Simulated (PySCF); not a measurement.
Isomers of C7H7N.

All values: PBE0/pcSseg-1 (PySCF) at GFN2-xTB geometries, gas phase, one conformer each.

Problem. Rank by HOMO energy, lowest first.
A. `[N:1]#[C:2][CH2:3][C:4]1=[CH:5][C@@H:6]2[CH2:7][C@H:8]12` with C2–C3–C4–C5 -127°
B. `[CH2:1]=[CH:2]/[CH:3]=[C:4](/[C:5]#[N:6])[CH:7]=[CH2:8]` with C1–C2–C3–C4 180°, C3–C4–C7–C8 180°
C. `[H]/[N:1]=[CH:2]\[c:3]1[cH:4][cH:5][cH:6][cH:7][cH:8]1` with N1–C2–C3–C4 0° (phenylmethanimine)
D. `[CH2:1]=[N:2]/[CH:3]=[C:4]1\[CH:5]=[CH:6][C:7]1=[CH2:8]` with C1–N2–C3–C4 180°
E. `C/C=C(\C)C#CC#N`

Solution. C (-7.42 eV), E (-7.24 eV), B (-6.93 eV), A (-6.76 eV), D (-6.56 eV).

Problem. Rank by the highest IAO charge on any atom, highest value first.
A. `[H]/[N:8]=[CH:7]/[C@@H:5]([C:4]#[C:3][C:2]#[CH:1])[CH3:6]` with C4–C5–C7–N8 123°
B. `[N:1]#[C:2][CH2:3][C:4]1=[CH:5][C@@H:6]2[CH2:7][C@H:8]12` with C2–C3–C4–C5 -127°
C. `[CH2:1]=[N:2]/[CH:3]=[C:4]1\[CH:5]=[CH:6][C:7]1=[CH2:8]` with C1–N2–C3–C4 180°
D. `[H]/[N:1]=[CH:2]\[c:3]1[cH:4][cH:5][cH:6][cH:7][cH:8]1` with N1–C2–C3–C4 0° (phenylmethanimine)

Solution. A (+0.257 e), D (+0.236 e), B (+0.188 e), C (+0.170 e).

Problem. Rank by the lowest IAO charge on any atom, lowest value first.
A. `[CH2:1]=[N:2]/[CH:3]=[C:4]1\[CH:5]=[CH:6][C:7]1=[CH2:8]` with C1–N2–C3–C4 180°
B. `C/C=C(\C)C#CC#N`
C. `[CH2:1]=[CH:2][c:3]1[cH:4][cH:5][n:6][cH:7][cH:8]1` with C1–C2–C3–C4 0°

Solution. B (-0.431 e), A (-0.348 e), C (-0.294 e).

All values together:

```json
{"SMILES": "C/C=C(\\C)C#CC#N", "μ (D)": "6.30", "HOMO (eV)": "-7.24", "LUMO (eV)": "-1.89", "lowest IAO charge (e)": "-0.431 (C)", "highest IAO charge (e)": "+0.165 (H)", "lowest Hirshfeld charge (e)": "-0.200 (N)", "highest Hirshfeld charge (e)": "+0.077 (C)"}
{"SMILES": "C=C/C=C(/C#N)C=C", "μ (D)": "4.37", "HOMO (eV)": "-6.93", "LUMO (eV)": "-2.34", "lowest IAO charge (e)": "-0.292 (C)", "highest IAO charge (e)": "+0.165 (H)", "lowest Hirshfeld charge (e)": "-0.218 (N)", "highest Hirshfeld charge (e)": "+0.081 (C)"}
{"SMILES": "N#CC1=C[C@@H]2C[C@@H]2C1", "μ (D)": "4.86", "HOMO (eV)": "-7.28", "LUMO (eV)": "-1.27", "lowest IAO charge (e)": "-0.284 (C)", "highest IAO charge (e)": "+0.171 (H)", "lowest Hirshfeld charge (e)": "-0.228 (N)", "highest Hirshfeld charge (e)": "+0.070 (C)"}
{"SMILES": "[H]/N=C/[C@H](C)C#CC#C", "μ (D)": "1.78", "HOMO (eV)": "-7.25", "LUMO (eV)": "-0.89", "lowest IAO charge (e)": "-0.428 (N)", "highest IAO charge (e)": "+0.257 (H)", "lowest Hirshfeld charge (e)": "-0.222 (N)", "highest Hirshfeld charge (e)": "+0.117 (H)"}
{"SMILES": "[H]/N=C\\c1ccccc1", "μ (D)": "2.92", "HOMO (eV)": "-7.42", "LUMO (eV)": "-1.49", "lowest IAO charge (e)": "-0.426 (N)", "highest IAO charge (e)": "+0.236 (H)", "lowest Hirshfeld charge (e)": "-0.233 (N)", "highest Hirshfeld charge (e)": "+0.102 (H)"}
{"SMILES": "C=Cc1ccncc1", "μ (D)": "2.50", "HOMO (eV)": "-7.32", "LUMO (eV)": "-1.59", "lowest IAO charge (e)": "-0.294 (C)", "highest IAO charge (e)": "+0.161 (H)", "lowest Hirshfeld charge (e)": "-0.166 (N)", "highest Hirshfeld charge (e)": "+0.054 (H)"}
{"SMILES": "C=N/C=C1\\C=CC1=C", "μ (D)": "0.69", "HOMO (eV)": "-6.56", "LUMO (eV)": "-1.47", "lowest IAO charge (e)": "-0.348 (C)", "highest IAO charge (e)": "+0.170 (H)", "lowest Hirshfeld charge (e)": "-0.144 (N)", "highest Hirshfeld charge (e)": "+0.064 (H)"}
{"SMILES": "N#CCC1=C[C@@H]2C[C@H]12", "μ (D)": "4.04", "HOMO (eV)": "-6.76", "LUMO (eV)": "-0.42", "lowest IAO charge (e)": "-0.309 (C)", "highest IAO charge (e)": "+0.188 (H)", "lowest Hirshfeld charge (e)": "-0.232 (N)", "highest Hirshfeld charge (e)": "+0.086 (C)"}
{"SMILES": "C=Cc1ccccn1", "μ (D)": "1.82", "HOMO (eV)": "-6.86", "LUMO (eV)": "-1.32", "lowest IAO charge (e)": "-0.287 (N)", "highest IAO charge (e)": "+0.168 (H)", "lowest Hirshfeld charge (e)": "-0.144 (N)", "highest Hirshfeld charge (e)": "+0.060 (C)"}
```

Conformers: `[CH2:1]=[CH:2]/[CH:3]=[C:4](/[C:5]#[N:6])[CH:7]=[CH2:8]` with C1–C2–C3–C4 180°, C3–C4–C7–C8 180°; `[H]/[N:8]=[CH:7]/[C@@H:5]([C:4]#[C:3][C:2]#[CH:1])[CH3:6]` with C4–C5–C7–N8 123°; `[H]/[N:1]=[CH:2]\[c:3]1[cH:4][cH:5][cH:6][cH:7][cH:8]1` with N1–C2–C3–C4 0°; `[CH2:1]=[CH:2][c:3]1[cH:4][cH:5][n:6][cH:7][cH:8]1` with C1–C2–C3–C4 0°; `[CH2:1]=[N:2]/[CH:3]=[C:4]1\[CH:5]=[CH:6][C:7]1=[CH2:8]` with C1–N2–C3–C4 180°; `[N:1]#[C:2][CH2:3][C:4]1=[CH:5][C@@H:6]2[CH2:7][C@H:8]12` with C2–C3–C4–C5 -127°; `[CH2:1]=[CH:2][c:3]1[cH:4][cH:5][cH:6][cH:7][n:8]1` with C1–C2–C3–C4 180°.

Timing: 9 timed runs behind this (PBE0/pcSseg-1 NMR shielding; inputs of 15 atoms) took 15 to 42 s of wall time each (median 21 s), on one thread of Intel Xeon Platinum 8259CL (where recorded). Some hosts were shared with other jobs.
